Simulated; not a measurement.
Program: an electronic-structure code. Geometries: PBE0-D4/def2-TZVP. ΔE: electronic, gas phase. CCSD(T)/CBS adds triple-zeta CCSD(T) − MP2 to the extrapolated MP2 energy (def2 sets, frozen cores). Functionals use def2-TZVPP. HSE06 is defined as in plane-wave codes. def2 core potentials past Kr. For Br, Sn outer-core shells are correlated without core-valence functions, which leaves a few kJ/mol of doubt a bond. Scalar relativity is left out up to krypton. One conformer a species, not always the lowest.

Consider the redistribution: `ClB(Br)Br` + `C[SiH2][SnH3]` → `BrBBr` + `ClC[SiH2][SnH3]`.

`ClB(Br)Br`:

```xyz
4

Cl    1.299   -0.286   -1.175
B     0.031   -0.007   -0.028
Br   -1.355   -1.287    0.187
Br    0.025    1.579    1.016
```

`C[SiH2][SnH3]`:

```xyz
11

C    -0.660   -1.172    1.225
Si   -0.213    0.577    0.714
Sn    0.763    0.642   -1.655
H    -1.074   -1.182    2.236
H     0.220   -1.818    1.210
H    -1.405   -1.596    0.547
H     0.789    1.150    1.656
H    -1.418    1.452    0.755
H    -0.352    0.026   -2.796
H     2.180   -0.310   -1.761
H     1.170    2.232   -2.132
```

`BrBBr`:

Cartesian coordinates in Å:
```
Br 0.916 1.533 0.328
B -0.056 -0.015 -0.156
Br -0.401 -1.392 1.094
H -0.459 -0.125 -1.266
```

`ClC[SiH2][SnH3]`:

Z-matrix (Å, degrees):
```
C
Si 1 1.891
Cl 1 1.786 2 109.4
H 1 1.090 2 111.8 3 -118.9
H 1 1.090 2 112.0 3 119.0
Sn 2 2.562 1 109.5 3 54.4
H 2 1.491 1 108.1 3 175.6
H 2 1.486 1 108.6 3 -66.8
H 6 1.708 2 109.6 1 40.8
H 6 1.704 2 111.8 1 -79.9
H 6 1.709 2 110.4 1 159.7
```

```tsv
level	ΔE (kJ/mol)	difference from CCSD(T)/CBS
PBE-D4	150.0	4.6
r2SCAN-D4	154.9	9.5
r2SCANh-D4	154.5	9.1
BHLYP-D4	145.5	0.1
ωB97M-V	148.2	2.8
HSE06	151.1	5.7
MP2/def2-TZVPP	155.3	9.9
MP2/def2-QZVPP	154.3	8.9
SCS-MP2/def2-QZVPP	147.6	2.2
MP2/CBS(def2)	153.8	8.4
CCSD(T)/CBS	145.4	0
```

Largest T1 diagnostic among the species: 0.012.

In def2-TZVPP, CCSD(T) changes the Hartree–Fock value by +7.6 kJ/mol (the triples alone add +1.0 kJ/mol) and MP2 changes it by +16.1 kJ/mol. Leaving LDA and LC-ωPBE aside and taking each functional with its dispersion term where it has one, the values, not all of them listed here, spread over 14.8 kJ/mol, from BLYP-D4 to B97M-V. LDA lies +5.1 kJ/mol from PBE without D4. At CCSD(T), def2-SVP lies +15.2 kJ/mol from the extrapolated value and def2-TZVPP +1.5 kJ/mol.

CCSD(T)/CBS has its own doubt, a few kJ/mol and more with outer-core shells, so smaller differences from it don't rank the levels.

Wall times of runs on species here (4 to 11 atoms): BLYP-D4/def2-TZVPP single point (4 runs), 0.85 to 3.7 s each; PBE0-D4/def2-TZVPP single point (4 runs), 1.1 to 3.2 s each; CCSD(T)/def2-SVP single point (4 runs), 1.6 to 10 s each; B97M-V/def2-TZVPP single point (4 runs), 3.9 to 16 s each; MP2/def2-QZVPP single point (4 runs), 6 to 19 s each; PBE0-D4/def2-TZVP vibrational analysis (4 runs), 16 s to 4.1 min each. They ran on 4 threads of Arm Neoverse V1 or Arm Neoverse V2 (where recorded). Some hosts were shared with other jobs. The program was a development build.
